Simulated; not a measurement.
Task: Excited configurations of Lr IV: one electron is placed in a higher orbital outside [Rn] 5f13. The ground configuration is [Rn] 5f14. Calculated with a radial shooting solver on a logarithmic mesh with Libxc functionals: scalar-relativistic Kohn-Sham, BLYP, spin-polarised, spherical densities, point nucleus; open shells are filled with parallel spins first (spin-orbit coupling, left out, can overturn this in heavy ions). Excitation = E - E(ground); binding = E(ion) - E, where the ion is the core of charge +4; n* = 4/sqrt(2 binding) in atomic units, and the quantum defect is n - n*.

outer orbital  excitation (eV)  binding (eV)     n*  quantum defect  eigenvalue (eV)  <r> (bohr)
6d                      15.024        30.858  2.656           3.344          -25.850       2.178
7s                      13.771        32.112  2.604           4.396          -28.224       2.723
7p                      22.448        23.434  3.048           3.952          -20.511       3.440
7d                      30.429        15.453  3.753           3.247          -13.568       4.768
7f                      36.486         9.396  4.813           2.187           -8.129       7.429

Estimate the row for 6f.

Result: excitation (eV) 31.728; binding (eV) 14.154; n* 3.922; quantum defect 2.078; eigenvalue (eV) -11.828; <r> (bohr) 4.275. The Delta-SCF ionisation energy is 45.882 eV (NIST Atomic Spectra Database: 43.6 eV, semi-empirical). Self-interaction in the functional shifts the binding energies and quantum defects, so they are the method's values and not measured ones. Open shells are spherical and high-spin; term and fine-structure splittings are not resolved. Spin-orbit splitting is averaged out at the scalar-relativistic level.

Run times: 8 timed runs behind this needed 0.51 to 0.62 s of wall time each (median 0.53 s), on one thread (processor not recorded).
